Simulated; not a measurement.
Results of a calculation; reference values are marked as such.
Problem. The mean radii <r> (bohr) of the occupied orbitals of an atom or ion are listed with their occupations. Code: a radial shooting solver on a logarithmic mesh with Libxc functionals. Model: scalar-relativistic Kohn-Sham, r2SCAN, spin-polarised, spherical densities, finite nucleus; meta-GGA in the generalised Kohn-Sham scheme; Fermi nuclear charge, rms radius of each element as measured or else 0.836 A^(1/3) + 0.57 fm.

orbital  occ.      <r>
1s down     1  0.01220
1s up       1  0.01220
2s up       1  0.05113
2s down     1  0.05113
2p up       3  0.04872
2p down     3  0.04872
3s up       1   0.1320
3s down     1   0.1320
3p up       3   0.1380
3p down     3   0.1380
3d up       5   0.1261
3d down     5   0.1261
4s up       1   0.2826
4s down     1   0.2827
4p up       3   0.3067
4p down     3   0.3067
4d up       5   0.3158
4d down     5   0.3157
4f up       7   0.3036
4f down     7   0.3034
5s up       1   0.5516
5s down     1   0.5506
5p up       3   0.6049
5p down     3   0.6038
5d up       2   0.6533

Name the element and its charge. Open shells, if any, are filled with parallel spins first.

Solution. Z = 99, einsteinium, charge +29: Es29+ in [Xe] 4f14 5d2. The 1s radius gives Z: for a bare nucleus <r> = (2 gamma + 1)/(2Z) with gamma = sqrt(1 - (Z/c)^2), 0.01203 bohr for Z = 99, and screening makes it slightly larger (0.01220 here). The occupations add up to 70, and the charge is Z minus that.

The run behind this took 0.26 s of wall time on one thread (processor not recorded).
